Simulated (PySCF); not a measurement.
# A series of derivatives of FC[SiH2]N[SiH2]F

Parent skeleton `[F:1][CH2:2][SiH2:3][NH:4][SiH2:5][F:6]`; one hydrogen on atom 5 is replaced by X. Hydrogens on one atom are averaged.

PySCF 2.14.0 with density-fitted response routines calculation with structure optimised with GFN2-xTB and PBE0/pcSseg-1 with gauge-including orbitals; rapidly exchanging positions averaged, isolated molecule, relativity neglected, one computed conformer.

δ = σ(ref) − σ, references computed at the same level: ¹⁹F (σ = 170.95 ppm) against CFCl3; TMS for ¹³C (σ = 186.93 ppm) and ²⁹Si (σ = 349.16 ppm) and ¹H (σ = 31.72 ppm); NH3 for ¹⁵N (σ = 267.73 ppm).

Parent (X = H): F1 -306.5, C2 80.0, Si3 -39.7, N4 11.8, Si5 -10.4, F6 -195.7, H(C2) 5.07, H(Si3) 4.97, H(Si5) 5.26 ppm. Effects are Δδ = δ(X) − δ(H), positive for deshielding.

(1) Order these by the shift of F6, most shielded first.
A. X = NH2
B. X = NHCH3
C. X = NHSiH3
D. X = CH2CN
E. X = propynyl
F. X = iPr

(2) Order these by the shift of C2, most shielded first.
A. X = NHSiH3
B. X = CH2CN
C. X = NH2

Results:

(1) F (+12.6 ppm), E (+14.2 ppm), B (+17.8 ppm), D (+29.1 ppm), A (+47.1 ppm), C (+49.9 ppm).

(2) A (-3.2 ppm), B (-1.6 ppm), C (+0.3 ppm).

Unscaled 19F shifts against computed CFCl3 carry errors that often reach 10 to 50 ppm. Experimental scales use liquid or dissolved standards, which lie at an offset from isolated NH3 (liquid NH3: subtract about 20 ppm).

Run times: 8 timed runs behind this (PBE0/pcSseg-1 NMR shielding; inputs of 13 to 22 atoms) took 40 to 93 s of wall time each (median 70 s), on one thread of Arm Neoverse N1. The hosts were shared with other jobs.
